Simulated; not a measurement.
PBE against PBE0 for [hexachlorodisilane]+, multiplicity 2. Each level is taken at its own relaxed geometries (where no basis is named, def2-SVP; DFT functionals carry a dispersion term only where D3 is named).

The structure compared is the lowest at PBE0 among those that both levels reach and that pass the checks made (modes over 15 cm⁻¹, clear bonding, no singlet with degenerate open orbitals and, where defined, T1 under 0.022 for singlets or 0.03 for open shells and <S²> within 0.1 of the pure value). Its geometry at PBE0:

```xyz
8

Cl    -0.1845     0.2972    -2.5874
Si     0.1124     1.0571    -0.7558
Cl    -1.3517     2.2333    -0.0534
Cl     1.9820     1.6619    -0.3568
Si    -0.1124    -1.0571     0.7559
Cl    -1.9820    -1.6619     0.3568
Cl     1.3517    -2.2333     0.0534
Cl     0.1846    -0.2972     2.5875
```
Charge +1, spin multiplicity 2.

```tsv
quantity	PBE	PBE0	PBE − PBE0
mean Cl–Si bond (Å)	2.027	2.005	+0.022
mean Si–Si bond (Å)	2.593	2.609	-0.016
highest mode (cm⁻¹)	655	694	-39
harmonic zero-point energy (kcal/mol)	7.25	7.62	-0.37
```

The ab initio and DFT runs are unrestricted. PBE started from a stationary point reached with GFN2-xTB; PBE0 started from a stationary point reached with GFN2-xTB. Only some starts were tried; other isomers or loose complexes may lie lower. Modes are matched by rank, not by symmetry. 

PBE0 is itself an approximate functional, so these are differences between two approximations. Differences are taken before rounding.
Like structures have the same bonds, angles within 12° and torsions within 30°; open shells and d-metal species must also agree within 0.045 Å and 12 % in the top mode, and such a diatomic may not be both longer by over 0.015 Å and stiffer by over 3 % at one level, to screen out the grossest mismatches of electronic state.
Bonds are judged by distance (1.2 times the sum of covalent radii, 1.32 for bridging hydrogen, 1.5 where pieces are held stiffly; atoms across a flat four-ring of two O, N, S or halogen bridges, and doubly bridged s-block atoms, are not joined).
